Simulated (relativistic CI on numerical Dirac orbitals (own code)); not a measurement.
Db⁴⁺ (6d) in a crystal field

Calculated by Dirac-Coulomb-Breit CI, KLI orbitals optimised for each configuration, model QED, valence Slater integrals scaled by 0.9, one configuration in a parametric crystal field (own radial code).

Field parameters in Wybourne normalisation: D3d B²₀ = −7Dσ, B⁴₀ = −14Dq − 21Dτ, B⁴₃ = −14√(10/7) Dq. The field is a parameter set, without covalency.

S and J are read from ⟨S²⟩ = S(S + 1) and ⟨J²⟩ = J(J + 1) of each level; they are not fictitious spins.

D3d, 10Dq = 23150, Dσ = -1200, Dτ = -20 cm⁻¹, the lowest 5 levels:

```json
{"E (cm⁻¹)": "0.0", "Degeneracy": "2", "Irrep": "Γ5+Γ6", "S": "0.50", "J": "1.74"}
{"E (cm⁻¹)": "2844", "Degeneracy": "2", "Irrep": "Γ4", "S": "0.50", "J": "1.83"}
{"E (cm⁻¹)": "9537", "Degeneracy": "2", "Irrep": "Γ4", "S": "0.50", "J": "2.45"}
{"E (cm⁻¹)": "28931", "Degeneracy": "2", "Irrep": "Γ4", "S": "0.50", "J": "2.30"}
{"E (cm⁻¹)": "29500", "Degeneracy": "2", "Irrep": "Γ5+Γ6", "S": "0.50", "J": "2.33"}
```

Principal g values of the ground doublet: 0.00, 0.00, 1.17.

D3d, 10Dq = 23150, Dσ = -980, Dτ = -20 cm⁻¹, the lowest 5 levels:

```json
{"E (cm⁻¹)": "0.0", "Degeneracy": "2", "Irrep": "Γ5+Γ6", "S": "0.50", "J": "1.74"}
{"E (cm⁻¹)": "2383", "Degeneracy": "2", "Irrep": "Γ4", "S": "0.50", "J": "1.81"}
{"E (cm⁻¹)": "9154", "Degeneracy": "2", "Irrep": "Γ4", "S": "0.50", "J": "2.47"}
{"E (cm⁻¹)": "28635", "Degeneracy": "2", "Irrep": "Γ4", "S": "0.50", "J": "2.30"}
{"E (cm⁻¹)": "29107", "Degeneracy": "2", "Irrep": "Γ5+Γ6", "S": "0.50", "J": "2.33"}
```

Principal g values of the ground doublet: 0.00, 0.00, 1.15.

The free-ion ground term has S = 1/2. Every field shown keeps that spin.

Levels of this model without a field, named by their leading LS term: ²D3/2 0, ²D5/2 10973 cm⁻¹.
